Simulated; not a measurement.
Reactions of `[SiH3]CB[AsH2]`.

Isolated molecules relaxed with PBE0-D4/def2-TZVP; ΔE leaves out vibrations. CBS: MP2 limit from def2 TZ/QZ plus the TZ coupled-cluster correction, frozen cores. This one scheme is used for every species. Functionals use def2-TZVPP. Elements past krypton have def2 core potentials. For As, I, In, Se outer-core shells are correlated without core-valence functions, which leaves a few kJ/mol of doubt a bond. Scalar relativity is left out up to krypton. One conformer a species, not always the lowest.

| reaction | ωB97X-V (kJ/mol) | CCSD(T)/CBS(def2) (kJ/mol) |
| --- | --- | --- |
| `[SiH3]CB[AsH2]` + SiH₄ → `[SiH3][AsH2]` + `BC[SiH3]` | -4 | -2 |
| `[SiH3]CB[AsH2]` + HI → `[SiH3]CI` + `B[AsH2]` | 71 | 65 |
| `[SiH3]CB[AsH2]` + BH₃ → `BBC[SiH3]` + `[AsH3]` | 22 | 30 |
| `[SiH3]CB[AsH2]` + `[SiH3][SeH]` → `[SiH3]C[Se][SiH3]` + `B[AsH2]` | 73 | 71 |
| `[SiH3]CB[AsH2]` + H₂O → `O[AsH2]` + `BC[SiH3]` | 52 | 68 |
| `[SiH3]CB[AsH2]` + NH₃ → `N[AsH2]` + `BC[SiH3]` | 62 | 73 |
| `[SiH3]CB[AsH2]` + `N[CH2][InH2]` → `N[CH]([AsH2])[InH2]` + `BC[SiH3]` | 53 | 46 |

Largest T1 diagnostic: 0.014, for `B[AsH2]`.

Wall times of runs on species here (2 to 12 atoms): PBE0-D4/def2-TZVPP single point (18 runs), 0.2 to 4.4 s each; PBE0-D4/def2-TZVP vibrational analysis (17 runs), 0.8 s to 3.5 min each. They ran on 2 to 4 threads of various AMD EPYC, Arm Neoverse and Intel Xeon processors (where recorded). Some hosts were shared with other jobs. The program was a development build.
